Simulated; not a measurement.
Reactions of `[NH2][GaH][SiH2][SiH3]`.

Calculated with an electronic-structure code (gas phase, PBE0-D4/def2-TZVP geometries, no zero-point term in ΔE). CBS: MP2 limit from def2 TZ/QZ plus the TZ coupled-cluster correction, frozen cores. Elements past krypton have def2 core potentials. For Ga, Ge, Se, Te outer-core shells are correlated without core-valence functions, which leaves a few kJ/mol of doubt a bond. Scalar relativity is left out up to krypton. One conformer a species, not always the lowest.

(1) Order these by ΔE at CCSD(T)/CBS, lowest first. (An estimate is asked.)
A. `[NH2][GaH][SiH2][SiH3]` + `OCF` → `FCO[SiH2][SiH3]` + `[NH2][GaH2]`
B. `[NH2][GaH][SiH2][SiH3]` + `OC(F)[SeH]` → `[NH2][GaH][SiH3]` + `OC(F)([SiH3])[SeH]`
C. `[NH2][GaH][SiH2][SiH3]` + `O[SiH2][O][AlH2]` → `O[SiH2]O[SiH2][SiH3]` + `[NH2][GaH][AlH2]`
D. `[NH2][GaH][SiH2][SiH3]` + `BCC=N` → `B[SiH2][SiH3]` + `N=C[CH2][GaH][NH2]`
E. `[NH2][GaH][SiH2][SiH3]` + `OC(F)[TeH]` → `FC([SiH3])[TeH]` + `[NH2][GaH][SiH2]O`
F. `[NH2][GaH][SiH2][SiH3]` + `CCO[SiH3]` → `C[CH2][GaH][NH2]` + `[SiH3]O[SiH2][SiH3]`
G. `[NH2][GaH][SiH2][SiH3]` + `CC(O)F` → `O[SiH2][SiH3]` + `C[CH](F)[GaH][NH2]`
H. `[NH2][GaH][SiH2][SiH3]` + `[OH][GeH2][SiH3]` → `[NH2][GaH][SiH3]` + `[OH][GeH2][SiH2][SiH3]`

Largest T1 diagnostic: 0.015, for `[NH2][GaH][AlH2]`.

Results:

(1) F (-31.9 kcal/mol), E (-24.1 kcal/mol), G (-12.5 kcal/mol), A (-10.2 kcal/mol), H (+0.4 kcal/mol), B (+9.7 kcal/mol), D (+12.0 kcal/mol), C (+18.3 kcal/mol).

Wall times of runs on species here (6 to 13 atoms): PBE0-D4/def2-TZVP relaxation (24 runs), 2.3 s to 3.1 min each; PBE0-D4/def2-TZVP vibrational analysis (18 runs), 11 s to 5.5 min each. They ran on 2 to 4 threads of various AMD EPYC, Arm Neoverse and Intel Xeon processors (where recorded). Some hosts were shared, and the program was a development build.
